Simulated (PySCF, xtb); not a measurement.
Al(H)3(PH3) (AlH6P), SMILES P.[AlH3] (of its parts, which are bonded in the computed structure), neutral, multiplicity 1.

GFN2-xTB (xtb) at its own geometry gives an orbital gap of 4.15 eV and a dipole moment of 3.55 D.

Coordinates come from a PBE-D3(BJ)/def2-TZVP optimisation.

Question: What does PySCF with HF/def2-TZVPD give? (Estimate from the structure and the level; the computed values follow.)

Answer: gap 12.39 eV (levels -10.92 and 1.48 eV), dipole 4.28 D.
